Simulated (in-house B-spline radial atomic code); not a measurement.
Atomic self-consistent-field run: the lawrencium ion Lr⁴⁺. Method: scalar-relativistic (X2C) LC-wPBE, spin-polarised, spherical fractional occupations, exact exchange averaged over the configuration, Fermi nucleus of rms radius 5.94651 fm. Calculated with a radial B-spline atomic code at the basis-set limit.

Command:
```bash
python run_scf.py task.json out
```
Settings (nuclear radius in fm, mass in u):
```
Z                103
configuration    [Rn] 5f13
hamiltonian      x2c
method           lc_wpbe
spin_polarised   True
nucleus          fermi
rms_radius       5.94651
atomic_mass      266.11987
speed_of_light   137.035999084
exact_exchange   averaged over the configuration
```

Output (hartree, bohr):
```
 radial grid: 72 intervals, B-splines of order 8, outer radius 40.8511 bohr

 iter        energy (Eh)    residual
    1      -37538.840999    2.30e+00
    2      -37546.047235    5.29e-01
    3      -37552.160640    1.23e-01
    4      -37552.340939    4.14e-02
    5      -37552.361552    1.81e-02
    6      -37552.364299    1.34e-03
    7      -37552.364316    4.76e-04
    8      -37552.364323    1.83e-04
    9      -37552.364323    5.79e-06
   10      -37552.364323    1.34e-06
   11      -37552.364323    1.16e-07

 total energy                    -37552.36432
 kinetic                           49503.1169
 electron-nucleus                -100121.7164
 Hartree                           13670.5218
 exact exchange                      -21.6877
 exchange-correlation               -582.5990

 orbital      occ     eigenvalue          <r>       <r^2>       <1/r>       r_max
 1s up      1.000     -5621.9067    0.0104122  0.00016095     184.198    0.005357
 1s down    1.000     -5621.9067    0.0104122  0.00016095     184.198    0.005357
 2s up      1.000     -1100.6571    0.0467361   0.0026682     45.0469     0.03989
 2s down    1.000     -1100.6569    0.0467361  0.00266819      45.047     0.03989
 2p up      3.000      -883.0733    0.0452779  0.00253843     29.0198     0.03458
 2p down    3.000      -883.0731    0.0452779  0.00253842     29.0198     0.03458
 3s up      1.000      -288.9758      0.12328   0.0175771     15.4802      0.1149
 3s down    1.000      -288.9694     0.123279   0.0175768     15.4805      0.1149
 3p up      3.000      -229.8305     0.129568   0.0196202     11.3231      0.1197
 3p down    3.000      -229.8235     0.129567   0.0196199     11.3232      0.1197
 3d up      5.000      -182.8048     0.120024   0.0168364     9.97824     0.09903
 3d down    5.000      -182.7993     0.120022   0.0168359     9.97839     0.09903
 4s up      1.000       -79.6181     0.265602    0.079843     6.44901       0.255
 4s down    1.000       -79.6142     0.265607   0.0798452     6.44869       0.255
 4p up      3.000       -60.2675     0.289622    0.095436     5.03663      0.2765
 4p down    3.000       -60.2644     0.289622   0.0954342     5.03652      0.2765
 4d up      5.000       -42.5860     0.301231    0.104379      4.4225      0.2806
 4d down    5.000       -42.5825     0.301223    0.104371     4.42248      0.2806
 5s up      1.000       -20.0296     0.536323    0.321861     2.87811      0.5159
 5s down    1.000       -20.0116     0.536162    0.321674     2.87946      0.5158
 5p up      3.000       -13.7290     0.607145    0.414017     2.30575      0.5767
 5p down    3.000       -13.7066      0.60695     0.41377     2.30682      0.5766
 4f up      7.000       -25.7487     0.290009   0.0974426     4.05678      0.2388
 4f down    7.000       -25.7427     0.290007    0.097438      4.0567      0.2388
 5d up      5.000        -7.6374     0.702233    0.560066     1.90924      0.6442
 5d down    5.000        -7.6103     0.702007    0.559756     1.91014      0.6439
 6s up      1.000        -4.3589      1.16489     1.51504     1.18771        1.07
 6s down    1.000        -4.3390      1.16658     1.51955     1.18547       1.071
 6p up      3.000        -2.7930      1.43156     2.29486    0.910264       1.286
 6p down    3.000        -2.7793      1.43478     2.30531    0.907684       1.288
 5f up      7.000        -2.2178     0.949704      1.0753     1.38543      0.7586
 5f down    6.000        -2.1936     0.952036     1.08176     1.38329      0.7585

 Slater integrals (Eh)
   F0(6p up,6p up)               0.628421
   F2(6p up,6p up)               0.345145
   F0(6p up,6p down)             0.627729
   F2(6p up,6p down)             0.344785
   F0(6p up,5f up)               0.722670
   F2(6p up,5f up)               0.307745
   G2(6p up,5f up)               0.182262
   G4(6p up,5f up)               0.137868
   F0(6p up,5f down)             0.722202
   F2(6p up,5f down)             0.307790
   F0(6p down,6p down)           0.627039
   F2(6p down,6p down)           0.344430
   F0(6p down,5f up)             0.721465
   F2(6p down,5f up)             0.306861
   F0(6p down,5f down)           0.720999
   F2(6p down,5f down)           0.306909
   G2(6p down,5f down)           0.182300
   G4(6p down,5f down)           0.137734
   F0(5f up,5f up)               0.955616
   F2(5f up,5f up)               0.478095
   F4(5f up,5f up)               0.314104
   F6(5f up,5f up)               0.231444
   F0(5f up,5f down)             0.954570
   F2(5f up,5f down)             0.477312
   (list cut)
```

Run time, properties included: 5 s on 1 thread of AMD EPYC 7R43 64-Core Processor, with other jobs on the host.

One-electron X2C: radii and densities carry no picture-change correction, so inner-shell <1/r> comes out high (for 1s by about 2 % at Z = 33, 5 % at 54, 10 % at 75, 30 % at 118) and <r> low.
